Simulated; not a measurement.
## Ligand exchange: C5H10O + Cd(CH3)(NH2) → C4H9NO + Cd(CH3)2

Species: C5H10O (3-methyl-2-butanone) `CC(=O)C(C)C`, singlet; Cd(CH3)(NH2), singlet; C4H9NO (isobutyramide) `CC(C)C(N)=O`, singlet; Cd(CH3)2 (dimethylcadmium), singlet. The partners trade CH3 for NH2: C–CH3 and Cd–NH2 bonds give way to C–NH2 and Cd–CH3.

Shapes, held fixed at every level: PBE0-D4/def2-TZVP. Flexible molecules stand in one conformer, not always the lowest. Programs: an electronic-structure code. Electronic energies: no zero-point or thermal term.

```json
{"level": "r2SCAN-D4/def2-TZVPP", "kind": "meta-GGA", "ΔE (kJ/mol)": "-45.1", "less CCSD(T)/def2-TZVPP": "-10.0"}
{"level": "B3LYP-D4/def2-TZVPP", "kind": "global hybrid", "ΔE (kJ/mol)": "-41.6", "less CCSD(T)/def2-TZVPP": "-6.5"}
{"level": "wB97M-V/def2-TZVPP", "kind": "range-separated hybrid", "ΔE (kJ/mol)": "-40.6", "less CCSD(T)/def2-TZVPP": "-5.5"}
{"level": "wB97X-V/def2-TZVPP", "kind": "range-separated hybrid", "ΔE (kJ/mol)": "-39.4", "less CCSD(T)/def2-TZVPP": "-4.3"}
{"level": "B2PLYP/def2-TZVPP", "kind": "double hybrid", "ΔE (kJ/mol)": "-39.9", "less CCSD(T)/def2-TZVPP": "-4.8"}
{"level": "MP2/def2-TZVPP", "kind": "perturbation theory", "ΔE (kJ/mol)": "-38.3", "less CCSD(T)/def2-TZVPP": "-3.2"}
{"level": "CCSD/def2-TZVPP", "kind": "coupled cluster or CI", "ΔE (kJ/mol)": "-34.5", "less CCSD(T)/def2-TZVPP": "+0.6"}
{"level": "CCSD(T)/def2-TZVPP", "kind": "coupled cluster or CI", "ΔE (kJ/mol)": "-35.1", "less CCSD(T)/def2-TZVPP": "0.0"}
```

The highest level, CCSD(T)/def2-TZVPP, gives ΔE = -35.1 kJ/mol; the levels span -45.1 to -34.5. The column of differences is taken from that level and isn't an error. No measured value is set beside it here. For atoms past krypton def2 sets carry core potentials with scalar relativity. Correlated rows may include outer-core shells of Cd, which these sets cover unevenly.

Cost: 25 timed runs behind this (inputs of 8 to 16 atoms) needed 1.5 to 82 s of wall time each (median 3.8 s), on 2 to 4 threads of AMD EPYC 7R13 (where recorded), plus one NVIDIA H100 GPU for 13 of the runs. Of these: B3LYP-D4/def2-TZVPP single point (4 runs, 8 to 16 atoms), 1.5 to 6.5 s each on 2 to 4 threads, plus one NVIDIA H100 GPU for 2 of the runs; PBE0-D4/def2-TZVP vibrational analysis (15 atoms), 82 s on one NVIDIA H100 GPU, with 2 threads. This isn't a like-for-like benchmark. Some hosts and some GPUs were shared, so the times are rough. The program was a development build.
